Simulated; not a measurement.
Starting geometry of a relaxation: [SbCl3]+ (intended: bonds Sb1–Cl2, Sb1–Cl3, Sb1–Cl4), all coordinates scaled by 1.25.

```xyz
4

Sb     0.0000     0.0000     1.1606
Cl    -2.1998    -1.1961    -0.3869
Cl     0.0640     2.5031    -0.3869
Cl     2.1357    -1.3070    -0.3869
```
Charge +1, spin multiplicity 2.

Level of theory: PBE0/def2-TZVP with def2 ECPs, unrestricted as run.

After 9 energy evaluations the energy has fallen by 103.7 kcal/mol and the intended bonds are there. Against the start: Newly counted as bonds: Sb1–Cl2 (2.94 → 2.26 Å), Sb1–Cl3 (2.94 → 2.26 Å), Sb1–Cl4 (2.94 → 2.26 Å). The end point (C3v): minimum.

Final geometry:
```xyz
4

Sb    -0.0039     0.0024     0.6107
Cl    -1.8544    -1.0098    -0.2115
Cl     0.0553     2.1108    -0.2115
Cl     1.8029    -1.1033    -0.1878
```

At the end point <S²> = 0.76. Spin–orbit coupling is left out, which matters for heavy atoms. Bonds are judged by distance (1.2 times the sum of covalent radii, 1.32 for bridging hydrogen, 1.5 where pieces are held stiffly; atoms across a flat four-ring of two O, N, S or halogen bridges, and doubly bridged s-block atoms, are not joined).
